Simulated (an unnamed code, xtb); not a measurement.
One start relaxed at several levels (xtb for GFN2-xTB, else the unnamed code in def2-TZVPD; the unnamed code runs restricted): [GeHF4]−, start shape: pentagonal planar.

```xyz
6

Ge    -0.0022     0.0308    -0.0282
H     -0.0790     1.1015    -1.0111
F     -1.5708     0.6982     0.0408
F     -0.8816    -0.8119     1.1665
F      1.0229    -1.1575     0.6412
F      1.5108     0.1390    -0.8092
```
Charge -1, spin multiplicity 1.

The start is planar, a symmetry that a relaxation tends to keep; saddle points are then followed down their imaginary modes, and whether a run stops on one can hang on numerical noise. Bonds are judged by distance (1.2 times the sum of covalent radii, 1.32 for bridging hydrogen, 1.5 where pieces are held stiffly; atoms across a flat four-ring of two O, N, S or halogen bridges, and doubly bridged s-block atoms, are not joined).

```tsv
level	first stationary point	lowering from it (kcal/mol)	final structure	point group	F–Ge bonds (Å)	Ge–H bonds (Å)	lowest mode (cm⁻¹)	rough cost (core-s, shared machine)
GFN2-xTB	minimum	0.0	same bonds, distorted trigonal bipyramidal, trans F/F	C2v	1.779 to 1.825	1.494	41	-
PBE	saddle of order 3, 599i, 414i, 168i cm⁻¹	89.5	same bonds, trigonal bipyramidal, trans F/F	C2v	1.784 to 1.846	1.559	114	600
B3LYP (VWN5)	saddle of order 3, 636i, 279i, 188i cm⁻¹	99.1	same bonds, trigonal bipyramidal, trans F/F	C2v	?	?	?	1000
```

**Question.** Estimate the withheld B3LYP (VWN5) entries.

**Answer.** 
- B3LYP (VWN5), F–Ge bonds (Å): 1.768 to 1.831
- B3LYP (VWN5), Ge–H bonds (Å): 1.545
- B3LYP (VWN5), lowest mode (cm⁻¹): 121

GFN2-xTB: The run left the plane of its flat start without a push: numerical noise or an electronic solution of lower symmetry broke it.
